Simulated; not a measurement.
Numerical settings for neutral protactinium, [Rn] 5f2 6d1 7s2. All-electron calculation, Dirac Kohn-Sham, PBEsol, spin-unpolarised, spherical densities, finite nucleus; open shells fill j = l - 1/2 first; Fermi nuclear charge, rms radius 5.6995 fm. Program: a radial shooting solver on a logarithmic mesh with Libxc functionals. The defaults (mesh step 0.008 in ln r, mesh end at 40 bohr or more with all orbitals vanishing there, Anderson mixing 0.5 over 9 steps, residual threshold near 1e-9 with the energy settled to 1e-9 hartree or 1e-11 of itself, here a cap of 79 iterations) give E = -27279.689 hartree and 5f5/2 at -2.413 eV in 15 iterations. Run on one thread of a shared host, so times are rough (Intel(R) Xeon(R) 6975P-C): 0.16 s of CPU time, 0.16 s wall, 15 iterations on 2440 mesh points. Changes against that run (0 stands for a change within the tolerance of the run):

mesh step in ln r 0.03: iterations 15; converged yes; E (mhartree) +0.0249; e(5f5/2) (meV) -0.0033; CPU (s) 0.05
mesh step in ln r 0.12: iterations 4; converged no; E (mhartree) diverged; CPU (s) 0.01
mesh step in ln r 0.012: iterations 15; converged yes; E (mhartree) 0; e(5f5/2) (meV) 0; CPU (s) 0.11
mesh end (bohr) 1: iterations 14; converged level above zero; E (mhartree) +5.87e+05; e(5f5/2) (meV) +6.17e+05; CPU (s) 0.13
mesh end (bohr) 400: iterations 15; converged yes; E (mhartree) 0; e(5f5/2) (meV) 0; CPU (s) 0.16
residual threshold 0.001: iterations 8; converged yes; E (mhartree) 0; e(5f5/2) (meV) -2.57; CPU (s) 0.11
residual threshold 0.1: iterations 8; converged yes; E (mhartree) 0; e(5f5/2) (meV) -2.57; CPU (s) 0.12
mixing 0.2: iterations 19; converged yes; E (mhartree) 0; e(5f5/2) (meV) 0; CPU (s) 0.21
linear mixing, mixing 0.5: iterations 30; converged yes; E (mhartree) 0; e(5f5/2) (meV) 0; CPU (s) 0.26
linear mixing, mixing 0.2: iterations 79; converged no; E (mhartree) 0; e(5f5/2) (meV) 0; CPU (s) 0.58
mixing history 3: iterations 17; converged yes; E (mhartree) 0; e(5f5/2) (meV) 0; CPU (s) 0.17
iteration cap 3: iterations 3; converged no; E (mhartree) +23.8; e(5f5/2) (meV) -1.68e+03; CPU (s) 0.05

Settled on a wrong energy, with an occupied level pushed above zero by the early mesh end: mesh end (bohr) 1 (+587 hartree). Apart from these: no run marked as converged misses the energy by more than 1 mhartree. A mesh that ends early acts as a hard wall.
